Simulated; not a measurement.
C2H2N, SMILES `C#C[NH+]` (lower triplet) (charge 1, multiplicity 3). This triplet lies 0.64 eV below the relaxed singlet at the level frozen-core fic-MRCISD+Q@CASSCF(2e,2o)/cc-pVTZ.

Cartesian coordinates (Å):
```xyz
5

C      1.2216     0.0762    -0.0456
C     -0.0659    -0.0036    -0.2158
N     -1.2214    -0.0744    -0.3686
H      2.2867     0.1391     0.0952
H     -2.2210    -0.1372    -0.5009
```
Charge +1, spin multiplicity 3.

Give the natural occupations of the active orbitals, the CASSCF energy and the corrected energy for the program with frozen-core SC-NEVPT2@CASSCF(6e,6o)/cc-pVTZ // PBE0-D3(BJ)/def2-TZVP.


| Quantity | Value |
|---|---|
| natural occupations | 1.94, 1.94, 1.01, 1.01, 0.05, 0.05 |
| CASSCF energy | -131.0696 Ha |
| corrected energy | -131.4345 Ha |
